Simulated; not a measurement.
The numbers below are computed, except where a source is named.
Species: Lr4+. Configuration: [Rn] 5f13. Level of theory: Dirac Kohn-Sham, PBE, spin-unpolarised, spherical densities, point nucleus; open shells fill j = l - 1/2 first (a radial shooting solver on a logarithmic mesh with Libxc functionals).

Spin-orbit splittings of the eigenvalues, e(l+1/2) - e(l-1/2), with zeta = 2 splitting/(2l+1) and mean radii in bohr:

| shell | occ. | splitting (eV) | zeta (eV) | <r> j=l-1/2 | <r> j=l+1/2 |
|---|---|---|---|---|---|
| 2p | 6 | 6846 | 4564 | 0.03730 | 0.04918 |
| 3p | 6 | 1624 | 1083 | 0.1149 | 0.1361 |
| 3d | 10 | 303.4 | 121.4 | 0.1165 | 0.1225 |
| 4p | 6 | 446.7 | 297.8 | 0.2619 | 0.3018 |
| 4d | 10 | 77.59 | 31.03 | 0.2947 | 0.3059 |
| 4f | 14 | 21.93 | 6.265 | 0.2873 | 0.2926 |
| 5p | 6 | 118.8 | 79.17 | 0.5497 | 0.6325 |
| 5d | 10 | 17.38 | 6.951 | 0.6855 | 0.7130 |
| 5f | 13 | 2.793 | 0.7979 | 0.9412 | 0.9678 |
| 6p | 6 | 20.03 | 13.36 | 1.270 | 1.510 |
| 6d | 0 | 1.617 | 0.6469 | 2.002 | 2.089 |
| 7p | 0 | 3.845 | 2.563 | 2.952 | 3.340 |

The run behind this took 0.33 s of wall time on one thread (processor not recorded).
